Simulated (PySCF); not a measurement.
**Broadened absorption spectrum of [C4H2F4P]+**

Species: C4H2F4P (charge +1).
SMILES: `FC1=C[P@H+]1C(F)=C(F)F`

Level of theory: TDDFT CAM-B3LYP/def2-SVPD, vertical, gas phase, core orbitals frozen in the response in PySCF 2.14.0, density-fitted response routines. The structure is a single GFN2-xTB conformer in the gas phase; no vibrational or solvent corrections. Torsions of this conformer, `[F:1][C:2]1=[CH:3][P@H+:4]1[C:5]([F:6])=[C:7]([F:8])[F:9]`: C3–P4–C5–F6 24°.

Computed states:

| state | E (eV) | f |
| --- | --- | --- |
| S1 | 5.58 | 0.300 |
| S2 | 6.19 | 0.036 |
| S3 | 6.29 | 0.0001 |
| S4 | 6.33 | 0.0099 |
| S5 | 6.80 | 0.0063 |
| S6 | 7.31 | 0.049 |
| S7 | 7.70 | 0.022 |
| S8 | 7.76 | 0.0062 |

Broadening: Gaussians 0.5 eV wide at half height, area fixed by f = 4.319×10⁻⁹ ∫ε dν̃. The width is an assumption, not a result. The curve ends short of the highest state used, and states not computed would add to its high-energy end.

Task: What does the envelope look like, and where are its maxima?

Result: 
```tsv
E (eV)	ε (L mol⁻¹ cm⁻¹)
4.83	31
4.87	59
4.92	126
4.96	222
5.00	379
5.04	623
5.09	1106
5.13	1680
5.17	2465
5.21	3490
5.26	5126
5.30	6700
5.34	8453
5.38	10292
5.42	12094
5.47	14078
5.51	15278
5.55	16005
5.59	16188
5.64	15637
5.68	14635
5.72	13249
5.76	11623
5.81	9480
5.85	7846
5.89	6398
5.93	5201
5.98	4091
6.02	3493
6.06	3107
6.10	2877
6.14	2744
6.19	2634
6.23	2542
6.27	2419
6.31	2257
6.36	2001
6.40	1768
6.44	1528
6.48	1296
6.53	1038
6.57	868
6.61	735
6.65	640
6.70	567
6.74	543
6.78	546
6.82	575
6.86	632
6.91	750
6.95	886
6.99	1062
7.03	1279
7.08	1596
7.12	1873
7.16	2152
```

Maxima: 222 nm (5.58 eV), ε about 16000, made up of S1 (100%) (ε in L mol⁻¹ cm⁻¹; maxima over ε = 5, shares over 10%). At its high-energy end, 7.16 eV, the curve is still rising (ε about 2200, from S6).

Task: Coming from long wavelengths, where does ε first pass 100 L mol⁻¹ cm⁻¹?

Result: At about 253 nm (4.90 eV), 0.68 eV below S1.

Task: On this curve, what absorbance would a 10⁻⁴ mol/L sample give at 254 nm over a 1 cm path?

Result: 254 nm is 4.881 eV, where ε is about 70 L mol⁻¹ cm⁻¹, so A = ε c l ≈ 0.007 (Beer–Lambert, with the gas-phase spectrum and the assumed width).

Task: What would ε be at 5.58 eV, the highest of these maxima, with half the width (0.25 eV)?

Result: About 32300 L mol⁻¹ cm⁻¹ against 16200, a factor of about 2.00; a lone state at its own centre would give exactly 2.

Rough CPU time on one thread of a shared machine: about 90 s.

The TDDFT CAM-B3LYP/def2-SVPD run behind this (11 atoms in its input) needed 95 s (wall time) on one thread (processor not recorded).
